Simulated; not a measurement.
Species: Co2+. Configuration: [Ar] 3d7 (the NIST ground configuration). All-electron calculation, Dirac Kohn-Sham, LDA (Slater exchange, VWN5 correlation), spin-unpolarised, spherical densities, point nucleus; open shells are shared between the two j in proportion to 2j + 1. Program: a radial shooting solver on a logarithmic mesh with Libxc functionals.

Normalised radial functions P(r) = r R(r) (large component), r in bohr:

```
   r/bohr * 3s1/2, o 3p1/2, + 3d5/2 (the largest magnitude, 1.25, reaches the edge; | marks zero, & curves that meet)
 0.005566                             &  *
 0.007075                             &   *
 0.008995                             &    *
  0.01153                             +o    *
  0.01465                             +o     *
  0.01863                             +o      *
  0.02387                             + o     *
  0.03035                             +  o    *
  0.03858                             +   o   *
  0.04943                             +     &
  0.06284                             |+ *    o
  0.07989                           * |+         o
   0.1024                      *      | +          o
   0.1301                 *           |  +          o
   0.1654               *             |    +       o
    0.212                *            |       +o
   0.2695                      *      | o        +
   0.3454                     o       |    *         +
   0.4391            o                |                *+
   0.5582     o                       |                   +    *
   0.7153   o                         |                    +     *
   0.9093       o                     |                  +  *
    1.156             o               |              *+
    1.481                    o        |      *    +
    1.883                         o   |  *     +
    2.394                            o|*   +
    3.068                             &  +
      3.9                             &+
```

3s1/2: eigenvalue -121.02 eV, 2 radial nodes at r = 0.0732, 0.314 bohr, <r> = 0.776 bohr, 90 % of the charge inside 1.16 bohr. 3p1/2: eigenvalue -85.932 eV, 1 radial node at r = 0.282 bohr, <r> = 0.811 bohr, 90 % of the charge inside 1.25 bohr. 3d5/2: eigenvalue -27.320 eV, 0 radial nodes, <r> = 1.02 bohr, 90 % of the charge inside 1.77 bohr.

Cost: the run behind this needed 0.08 s (wall time) on one thread (processor not recorded).
